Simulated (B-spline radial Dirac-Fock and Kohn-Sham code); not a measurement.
## Scattering functions of Lr⁴⁹⁺

System: lawrencium as Lr⁴⁹⁺, configuration [Kr] 4d10 4f8.

Input file task.json (cfg lists n, l and occupation; rrms is the nuclear radius in fm):

```json
{"items": [{
  "Z": 103,
  "q": 49,
  "cfg": [[1, 0, 2], [2, 0, 2], [2, 1, 6], [3, 0, 2], [3, 1, 6], [3, 2, 10], [4, 0, 2], [4, 1, 6], [4, 2, 10], [4, 3, 8]],
  "A": 266,
  "rrms": 5.9465,
  "do": ["scatter"],
  "s": [0.0, 0.05, 0.1, 0.15, 0.2, 0.25, 0.3, 0.35, 0.4, 0.45, 0.5, 0.6, 0.7, 0.8, 0.9, 1.0, 1.1, 1.2, 1.4, 1.6, 1.8, 2.0, 2.5, 3.0, 3.5, 4.0, 5.0, 6.0],
  "pz": [0, 0.1, 0.15, 0.21, 0.31, 0.45, 0.65, 0.95, 1.4, 2.0, 2.9, 4.3, 6.2, 9.1, 13.0, 19.0, 28.0, 41.0, 59.0, 86.0, 130.0],
  "hv_scatter": [1000, 2000, 8047.8, 10000, 17479.3, 30000, 500000, 1000000]
}]}
```

Launch: `python xray_run.py task.json out`

Level of theory: Dirac-Fock orbitals of the configuration average with a finite nucleus; a radial B-spline solver. f₀ is the Fourier transform of the spherical electron density, S the Waller-Hartree incoherent function, and s = sin θ/λ.

| s (Å⁻¹) | f₀ | S |
| --- | --- | --- |
| 0 | 54.000 | 0.000 |
| 0.05 | 53.953 | 0.034 |
| 0.1 | 53.812 | 0.137 |
| 0.15 | 53.579 | 0.307 |
| 0.2 | 53.254 | 0.542 |
| 0.25 | 52.841 | 0.841 |
| 0.3 | 52.343 | 1.199 |
| 0.35 | 51.762 | 1.614 |
| 0.4 | 51.105 | 2.081 |
| 0.45 | 50.374 | 2.595 |
| 0.5 | 49.576 | 3.153 |
| 0.6 | 47.800 | 4.379 |
| 0.7 | 45.823 | 5.719 |
| 0.8 | 43.697 | 7.133 |
| 0.9 | 41.471 | 8.587 |
| 1 | 39.195 | 10.051 |
| 1.1 | 36.915 | 11.502 |
| 1.2 | 34.672 | 12.920 |
| 1.4 | 30.430 | 15.620 |
| 1.6 | 26.674 | 18.113 |
| 1.8 | 23.501 | 20.408 |
| 2 | 20.921 | 22.535 |
| 2.5 | 16.619 | 27.264 |
| 3 | 14.173 | 31.245 |
| 3.5 | 12.394 | 34.484 |
| 4 | 10.786 | 37.064 |
| 5 | 8.006 | 40.850 |
| 6 | 6.194 | 43.553 |

f₀ starts at the number of electrons, 54, and has fallen to half at s ≈ 1.58 Å⁻¹. The sum of ⟨r²⟩ over the electrons is 2.556 bohr².

Values without a named source are computed, but for edge energies of neutral atoms, which are taken from tables.
